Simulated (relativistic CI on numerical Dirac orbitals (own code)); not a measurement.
Radial Dirac CI calculation of Rg69+.

Command:

```sh
python run_levels.py task.json out
```

Input:

```
atom Rg  Z=111  charge=69  electrons=42
nucleus A=282  rms_radius_fm=6.0522
hamiltonian dirac-coulomb  breit=on  qed=on  c_scale=1
orbitals kli  potential=per-configuration
slater_scale 1
correlation none
mixing on
grid step=0.0125 r_max=2.1
scf mixing=1.3 start=green max_iterations=80 tolerance=2e-08 node_fill=0.05
configurations
  [Kr] 4d6
  [Ar] 3d10 4s2 4p5 4d7
  [Ar] 3d10 4s2 4p4 4d8
end
```

Output:

```
SCF 1: [Kr] 4d6
 iter      energy (Ha)   residual   last orbital (Ha)
    1    -41623.644542   9.69e+00   -279.94813
    2    -41909.260350   5.38e+00   -157.31959
    3    -42036.316199   2.15e-01   -188.09886
    4    -42036.624126   2.66e-02   -187.66170
    5    -42036.629177   4.59e-04   -187.47990
    6    -42036.629147   1.46e-05   -187.47992
    7    -42036.629146   2.64e-06   -187.48004
    8    -42036.629146   1.17e-07   -187.48002
    9    -42036.629146   1.60e-09   -187.48002
SCF 2: [Ar] 3d10 4s2 4p5 4d7
 iter      energy (Ha)   residual   last orbital (Ha)
    1    -41595.481364   9.69e+00   -279.94813
    2    -41881.862526   5.39e+00   -157.12596
    3    -42009.957981   2.14e-01   -188.02464
    4    -42010.267337   2.69e-02   -187.56634
    5    -42010.272468   4.75e-04   -187.38324
    6    -42010.272438   1.88e-05   -187.38288
    7    -42010.272436   3.72e-06   -187.38304
    8    -42010.272437   1.92e-08   -187.38300
SCF 3: [Ar] 3d10 4s2 4p4 4d8
 iter      energy (Ha)   residual   last orbital (Ha)
    1    -41567.074175   9.69e+00   -279.94813
    2    -41854.202162   5.40e+00   -156.94265
    3    -41983.393618   2.14e-01   -187.95309
    4    -41983.705860   2.73e-02   -187.47170
    5    -41983.711117   4.78e-04   -187.28725
    6    -41983.711089   2.27e-05   -187.28631
    7    -41983.711087   5.03e-06   -187.28652
    8    -41983.711088   1.27e-08   -187.28648
orbital energies (Ha): 3p3/2 -415.1209  3d3/2 -389.4699  3d5/2 -373.1234  4s -244.0701  4p1/2 -236.1806  4p3/2 -204.8478  4d3/2 -193.0780  4d5/2 -187.4800
configuration averages (Ha): Dirac-Coulomb, Breit, QED
  4p6 4d6                     -42036.629146   73.956931   54.983447
  4p5 4d7                     -42010.272437   73.756014   54.920845
  4p4 4d8                     -41983.711088   73.556867   54.858239
levels: no., configuration, term, J, E (cm-1), weight
   1 4p6 4d6                3F   4                0.0  0.43
   2 4p6 4d6                3P   2            45511.5  0.35
   3 4p6 4d6                3P   0           159018.4  0.60
   4 4p6 4d6                5D   3          1154664.2  0.52
   5 4p6 4d6                5D   4          1157056.8  0.47
   6 4p6 4d6                5D   1          1181532.1  0.39
   7 4p6 4d6                3G   5          1206963.4  0.63
   8 4p6 4d6                3H   6          1210303.6  0.62
   9 4p6 4d6                3F   2          1244976.2  0.46
  10 4p6 4d6                3D   3          1255769.6  0.36
  11 4p6 4d6                3P   0          1298991.3  0.51
  12 4p6 4d6                3P   1          1336722.8  0.76
  13 4p6 4d6                1G   4          1339063.2  0.51
  14 4p6 4d6                3F   3          1344423.1  0.58
lowest total energy -41916.678400 Ha
end: converged
```

Against the reference input this run has: SCF mixing 1.3. The reference run ends at -41916.678400 Ha with Breit and QED terms. The iteration limit was 80 against 150. The change (SCF mixing 1.3) leaves the energy and the levels as they were.

Run time about 0.26 s of CPU on one thread of Neoverse-N1 (shared host).
